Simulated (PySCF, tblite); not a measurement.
Isomers of C4H5ClFSi (doublet state), one GFN2-xTB conformer each. Single-point energies are computed at B3LYP/pcH-1 (PySCF, gas phase, no added dispersion term), electronic only. GFN2-xTB treats the open shell by occupation alone, and not every SCF solution was tested for stability.

| SMILES | GFN2-xTB relative energy (kcal/mol) |
| --- | --- |
| FC1=[C][C@@H]1[SiH2]CCl | 90.3 |
| FC1=C(Cl)[CH][SiH2]C1 | 0.0 |
| FC1=C(Cl)C[SiH]C1 | 6.3 |
| FC1=C[C@@H]1[SiH2][CH]Cl | 73.1 |
| FC1=C[C@H]1[SiH]CCl | 69.6 |
| FC1=C[C]1[SiH2]CCl | 68.7 |

Conformers: `[F:1][C:2]1=[C:3][C@@H:4]1[SiH2:5][CH2:6][Cl:7]` (doublet state) with C3–C4–Si5–C6 101°, C4–Si5–C6–Cl7 62°; `[F:1][C:2]1=[CH:3][C@@H:4]1[SiH2:5][CH:6][Cl:7]` (doublet state) with C3–C4–Si5–C6 -43°, C4–Si5–C6–Cl7 174°; `[F:1][C:2]1=[CH:3][C@H:4]1[SiH:5][CH2:6][Cl:7]` (doublet state) with C3–C4–Si5–C6 165°, C4–Si5–C6–Cl7 -179°; `[F:1][C:2]1=[CH:3][C:4]1[SiH2:5][CH2:6][Cl:7]` (doublet state) with C3–C4–Si5–C6 -166°, C4–Si5–C6–Cl7 -176°.

Task: What does B3LYP/pcH-1 give for the same structures?

Result: 
```tsv
SMILES	B3LYP/pcH-1 E (Eh)	B3LYP/pcH-1 (kcal/mol)	GFN2-xTB (kcal/mol)	point group
FC1=C(Cl)[CH][SiH2]C1	-1004.94237	0.0	0.0	Cs
FC1=C(Cl)C[SiH]C1	-1004.93265	6.1	6.3	–
FC1=C[C]1[SiH2]CCl	-1004.84009	64.2	68.7	C1
FC1=C[C@H]1[SiH]CCl	-1004.83665	66.3	69.6	C1
FC1=C[C@@H]1[SiH2][CH]Cl	-1004.82940	70.9	73.1	C1
FC1=[C][C@@H]1[SiH2]CCl	-1004.79981	89.5	90.3	C1
```

Both levels put the same isomer lowest; measured from each level's own lowest isomer, the values differ by up to 4.5 kcal/mol (FC1=C[C]1[SiH2]CCl: 68.7 against 64.2). As drawn, the highest has a three-membered ring, which the lowest lacks. Neighbours under 5.0 kcal/mol apart (FC1=C[C]1[SiH2]CCl and FC1=C[C@H]1[SiH]CCl; FC1=C[C@H]1[SiH]CCl and FC1=C[C@@H]1[SiH2][CH]Cl) can change places with a better method, another conformer or zero-point energy.

Task: What happens when harmonic zero-point energies from GFN2-xTB frequencies are added?

Result: 
```json
{"SMILES": "FC1=C(Cl)[CH][SiH2]C1", "ZPE (kcal/mol)": "45.4", "electronic (kcal/mol)": "0.0", "with ZPE (kcal/mol)": "0.0"}
{"SMILES": "FC1=C(Cl)C[SiH]C1", "ZPE (kcal/mol)": "48.0", "electronic (kcal/mol)": "6.1", "with ZPE (kcal/mol)": "8.7"}
{"SMILES": "FC1=C[C]1[SiH2]CCl", "ZPE (kcal/mol)": "43.7", "electronic (kcal/mol)": "64.2", "with ZPE (kcal/mol)": "62.5"}
{"SMILES": "FC1=C[C@H]1[SiH]CCl", "ZPE (kcal/mol)": "46.1", "electronic (kcal/mol)": "66.3", "with ZPE (kcal/mol)": "67.0"}
{"SMILES": "FC1=C[C@@H]1[SiH2][CH]Cl", "ZPE (kcal/mol)": "43.4", "electronic (kcal/mol)": "70.9", "with ZPE (kcal/mol)": "68.9"}
{"SMILES": "FC1=[C][C@@H]1[SiH2]CCl", "ZPE (kcal/mol)": "43.7", "electronic (kcal/mol)": "89.5", "with ZPE (kcal/mol)": "87.8"}
```

The zero-point energies span 4.6 kcal/mol. The order is unchanged.

Wall times with 12 atoms in the input: PySCF (6 runs), 57 s to 2.2 min each. They ran on one thread of various AMD EPYC, Arm Neoverse and Intel Xeon processors. Each time covers all that its run computed. The hosts were shared, so the times are rough.
